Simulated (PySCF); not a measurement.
# How methods differ on the ionisation energy of Pa⁸⁵⁺

Pa⁸⁵⁺ [He] 2s2 2p2 [2p1/2^2, M_J = 0] → Pa⁸⁶⁺ [He] 2s2 2p1 [2p1/2^1, M_J = 1/2], as a difference of total energies. All numbers are calculated (PySCF 2.14, the two-component X2C-1e Hamiltonian, in an even-tempered Gaussian basis (16 s from 84 bohr⁻², ratio 2.4; 13 p from 110 bohr⁻², ratio 2.4; 5 d from 350 bohr⁻², ratio 2.6; 4 f from 530 bohr⁻², ratio 2.6)). Correlated levels: nothing frozen; the 20 highest virtual spinors dropped. "Screened" scales the spin-orbit matrix elements by Boettger's factors to mimic the two-electron term; Breit and QED terms are absent.

| method | ionisation energy (eV) |
| --- | --- |
| GHF (spin-free) | 27516.9 |
| GMP2 (spin-free) | 27517.4 |
| GHF (screened spin-orbit) | 30289.4 |
| GMP2 (screened spin-orbit) | 30291.5 |

Question: How much does correlation contribute at GMP2 (screened spin-orbit)?

Answer: 30291.5 − (30289.4) = 2.1 eV, measured against GHF (screened spin-orbit).

For this ion Breit and QED terms and the two-electron picture change, all absent here, outweigh the correlation shift from GHF to GMP2.

The spin-free rows relax to the high-spin LS determinant and lack the spin-orbit shift.

The labels give the starting determinants; with spin-orbit coupling the two ends relaxed to ⟨J²⟩ = 0.00, ⟨L²⟩ = 1.33, ⟨S²⟩ = 1.33 and ⟨J²⟩ = 0.75, ⟨L²⟩ = 2.00, ⟨S²⟩ = 0.75.

For comparison: 30230 ± 220 eV (theoretical estimate listed by NIST; NIST Atomic Spectra Database, ionization energies).
